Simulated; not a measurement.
A set of 12 reactions (ligand exchange), with CCSD(T)/CBS values in kJ/mol:

```tsv
reaction	ΔE
`[F][Zn][BH][SiH3]` + `OCO` → `OCOB[SiH3]` + `[F][ZnH]`	-135.6
`BN([SiH3])[SiH3]` + `O[SiH2]S` → `BO[SiH2]S` + `[SiH3]N[SiH3]`	-6.9
`F[CH]([AlH2])[SiH2][SiH3]` + `OB1CC1` → `[AlH2][O]B1CC1` + `FC[SiH2][SiH3]`	-155.3
`Cl[SiH2][S][GeH3]` + `CN[SiH2]O` → `CN([SiH2]O)[SiH2]Cl` + `[SH][GeH3]`	-0.8
`C[CH2][GeH]` + `CNC` → `C[N](C)[GeH]` + `CC`	-117.5
`N[SiH](O)[SiH2][SiH3]` + `[SiH3]S` → `N[SiH](O)S[SiH3]` + `[SiH3][SiH3]`	-79.7
`O=C[SiH](F)[SiH3]` + `CC1N[SiH2]1` → `CC1[SiH2]N1[SiH3]` + `O=C[SiH2]F`	-70.5
`C[SiH2][S][Ti]([Cl])([Cl])[Cl]` + `[BH2][AlH][OH]` → `[BH2][AlH][O][SiH2]C` + `[SH][Ti]([Cl])([Cl])[Cl]`	-28.3
`CO[SiH](O)O[SiH3]` + `NBO` → `NBO[SiH3]` + `CO[SiH](O)O`	14.7
`C=CC([SiH3])=S` + `C[O][Mg][OH]` → `C[O][Mg][O][SiH3]` + `C=CC=S`	-142.2
`[OH][Ga]([SH])[SiH2]F` + `O[SiH2][SiH3]` → `F[SiH2]O[SiH2][SiH3]` + `[OH][GaH][SH]`	-125.6
`OB(O)[SiH3]` + `O[SiH3]` → `OB(O)O[SiH3]` + SiH₄	-163.0
```

Isolated molecules relaxed with PBE0-D4/def2-TZVP; ΔE leaves out vibrations. CBS: MP2 limit from def2 TZ/QZ plus the TZ coupled-cluster correction, frozen cores. This one scheme is used for every species. Functionals use def2-TZVPP. B3LYP here is the variant with VWN-RPA as its local correlation; programs differ in this. For Ga, Ge, Mg, Ti outer-core shells are correlated without core-valence functions, which leaves a few kJ/mol of doubt a bond. Scalar relativity is left out up to krypton. Each species was taken in one conformer, which may not be the lowest.

Question: Give the mean, mean absolute and largest difference (level minus CCSD(T)/CBS, kJ/mol) for: r2SCAN-D4, PBE0-D4, B3LYP-D4, ωB97X-V, ωB97M-V, PBE, r2SCAN, PBE0, B3LYP, MP2/def2-TZVPP, SCS-MP2/def2-TZVPP, CCSD/def2-TZVPP, HF/def2-QZVPP, MP2/def2-QZVPP. (Best estimate.)

Answer: The calculation gave: 
```tsv
level	mean	mean absolute	largest
r2SCAN-D4	0.4	3.0	10.8
PBE0-D4	6.8	6.8	15.8
B3LYP-D4	-1.2	3.4	-6.4
ωB97X-V	-0.1	2.8	-6.9
ωB97M-V	-1.1	3.3	-6.9
PBE	11.0	11.8	28.3
r2SCAN	0.4	3.3	11.6
PBE0	6.4	7.4	18.2
B3LYP	-1.8	5.9	-21.5
MP2/def2-TZVPP	-3.7	5.1	-11.8
SCS-MP2/def2-TZVPP	-6.1	6.1	-13.5
CCSD/def2-TZVPP	-3.7	4.8	-12.9
HF/def2-QZVPP	-16.6	19.8	-42.7
MP2/def2-QZVPP	-3.0	4.7	-11.9
```

The largest T1 diagnostic in the set is 0.026, for `[SH][Ti]([Cl])([Cl])[Cl]` (customary mark 0.02).

CCSD(T)/CBS is a level of theory with its own doubt, and the functionals carry their triple-zeta basis error, so these figures describe this set and don't rank the functionals.

Wall times of runs on species here (3 to 14 atoms): PBE0-D4/def2-TZVPP single point (48 runs), 0.45 to 8.6 s each on 2 to 4 threads, plus one NVIDIA H100 GPU for 4 of the runs; wB97X-V/def2-TZVPP single point (48 runs), 1.9 to 17 s each on 2 to 4 threads, plus one NVIDIA H100 GPU for 4 of the runs; MP2/def2-QZVPP single point (40 runs), 4.3 to 34 s each on 2 to 4 threads, plus one NVIDIA H100 GPU for 4 of the runs; PBE0-D4/def2-TZVP vibrational analysis (36 runs), 9 s to 3.7 min each on 2 to 4 threads, plus one NVIDIA H100 GPU for one of the runs. They ran on various AMD EPYC, Arm Neoverse and Intel Xeon processors (where recorded). Some hosts and some GPUs were shared, so the times are rough. The program was a development build.
